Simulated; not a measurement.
Q: Coherent X-ray form factor from a spherical all-electron density. Calculated with a radial shooting solver on a logarithmic mesh with Libxc functionals: scalar-relativistic Kohn-Sham, PBEsol, spin-polarised, spherical densities, finite nucleus; Fermi nuclear charge, rms radius of each element as measured or else 0.836 A^(1/3) + 0.57 fm.

| sin(theta)/lambda (1/angstrom) | f0 (electrons) |
|---|---|
| 0.05 | 93.339 |
| 0.1 | 91.429 |
| 0.15 | 88.476 |
| 0.2 | 84.770 |
| 0.25 | 80.627 |
| 0.3 | 76.338 |
| 0.4 | 68.143 |
| 0.5 | 61.110 |
| 0.6 | 55.309 |
| 0.8 | 46.363 |
| 1 | 39.664 |
| 1.25 | 33.288 |
| 1.5 | 28.255 |
| 2 | 20.623 |

The species is in the configuration that NIST lists as its ground one. Which atom or ion scatters so?

A: The mendelevium ion Md7+, [Rn] 5f8. Extrapolating in s^2 from the first two rows gives f0(0) = 94.0, near the electron count 94; among species with that count, the fall with angle is slower the higher Z, and the table is that of Z = 101; from so few rows the species is fixed only to a neighbour or two.

The calculation behind this took 0.32 s of wall time on one thread (processor not recorded).
